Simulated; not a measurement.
Question: The table gives one normalised radial function P(r) = r R(r) of Rn26+ in [Kr] 4d10 4f14 (r in bohr). Method: non-relativistic Kohn-Sham, TPSS, spin-polarised, spherical densities, point nucleus; meta-GGA in the generalised Kohn-Sham scheme; relativity is left out, which matters for an element this heavy; computed with a radial shooting solver on a logarithmic mesh with Libxc functionals.

r	P
0.0007472	0.0018
0.00108	0.0037
0.001547	0.0074
0.002236	0.0150
0.00323	0.0300
0.004668	0.0587
0.006744	0.1120
0.009744	0.2046
0.01408	0.3511
0.02034	0.5474
0.02939	0.7308
0.04246	0.7341
0.06086	0.3391
0.08794	-0.4858
0.1271	-1.1025
0.1836	-0.5018
0.2652	1.1060
0.3832	1.8749
0.5537	1.1331
0.8	0.2740
1.156	0.0208

Which n and l does it have? It may be an empty orbital.

Answer: n = 4, l = 1: the number of nodes gives n - l - 1 = 2, the rise at small r (about r^(l+1)) gives l, and the extent must fit the shell. The curve is that of 4p. 4p: eigenvalue -1387.3 eV, 2 radial nodes at r = 0.0719, 0.208 bohr, <r> = 0.396 bohr, 90 % of the charge inside 0.569 bohr.

Run time: the run behind this needed 0.26 s of wall time on one thread (processor not recorded).
